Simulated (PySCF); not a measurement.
Species: W(CO)6, C6O6W (singlet state).
Bonds: W1–C2, W1–C4, W1–C6, W1–C8, W1–C10, W1–C12, C2–O3, C4–O5, C6–O7, C8–O9, C10–O11, C12–O13.

Computed with PBE0-D3(BJ)/def2-SVP geometry optimisation, gas phase, def2 core potentials past Kr in PySCF 2.14.0.

List the bond lengths and angles at this level.

| bond | length (pm) |
| --- | --- |
| W1–C2 and 5 like bonds | 207.2 |
| C2–O3 and 5 like bonds | 114.2 |

Bonds in one row agree within 1 pm and their mean is given. A selection of angles:
| angle | degrees |
| --- | --- |
| C2–W1–C4 | 179.9 |
| C2–W1–C6 | 90.0 |
| W1–C2–O3 | 179.8 |

W1 (tungsten bonded to 6 C) is octahedral (the three widest angles are 180.0°, 180.0° and 179.9°, the others run from 89.8° to 90.1°). All 6 C–O bonds measure 1.142 Å. All 6 C–W bonds measure 2.072 to 2.073 Å.

Point group: Oh (every atom within 0.08 Å of its image). No frequency check.

Time and hardware: the PBE0-D3(BJ)/def2-SVP geometry optimisation behind this (13 atoms in its input) took 2.5 min (wall time) on 2 threads of Arm Neoverse V2, with a peak memory of 0.95 GiB. The host was shared with other jobs.
